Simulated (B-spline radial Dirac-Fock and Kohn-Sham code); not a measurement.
**Auger decay of the 4p1/2 hole in Rn**

System: the Rn atom in the configuration 1s2 2s2 2p6 3s2 3p6 3d10 4s2 4p6 4d10 4f14 5s2 5p6 5d10 6s2 6p6.

Input of the calculation (task.json; shells as n, l, electrons):

```json
{"items": [{
  "Z": 86,
  "q": 0,
  "cfg": [[1, 0, 2], [2, 0, 2], [2, 1, 6], [3, 0, 2], [3, 1, 6], [3, 2, 10], [4, 0, 2], [4, 1, 6], [4, 2, 10], [4, 3, 14], [5, 0, 2], [5, 1, 6], [5, 2, 10], [6, 0, 2], [6, 1, 6]],
  "A": 222,
  "rrms": 5.6915,
  "do": ["binding", "quiet", "decay"],
  "holes": ["K", "L1", "L2", "L3", "M1", "M2", "M3", "M4", "M5", "N1", "N2", "N3", "N4", "N5", "N6", "N7"]
}]}
```

Run with: `python xray_run.py task.json out`

Method: independent-particle rates on relativistic LDA orbitals of the hole state (multipoles up to L = 3, Coulomb Auger matrix elements, transition energies from Dirac-Fock). Computed with an atomic code on a B-spline grid. Kinetic energies are configuration averages from the vacuum level; the two-hole energies are estimated from single-hole states.

```csv
transition,kinetic energy (eV),width (meV),share (%)
N2-N3O3,2.40,933,6.5
N2-N4N6,123.8,1710,12.0
N2-N4N7,127.5,3820,26.8
N2-N4O1,145.8,700,4.9
N2-N5N6,150.4,668,4.7
N2-N4O2,200.8,552,3.9
N2-N5O2,229.8,457,3.2
N2-N4O3,234.5,759,5.3
N2-N4O5,321.9,617,4.3
N2-N7O2,542.5,565,4.0
```

Coster-Kronig rates are the weakest part of this model and often come out 1.5 to 2.5 times too large. Super-Coster-Kronig decay this fast strains the one-particle picture, and such widths tend to come out too large. Channels within a few eV of threshold rest on estimated energies and may be closed in reality. The listed channels hold 76 % of the non-radiative rate. Summed by principal shells, of 14.3 eV in all: NNN 46.9 %, NNO 46.8 %, NNP 3.9 %, NOO 2.0 %, NOP 0.3 %.
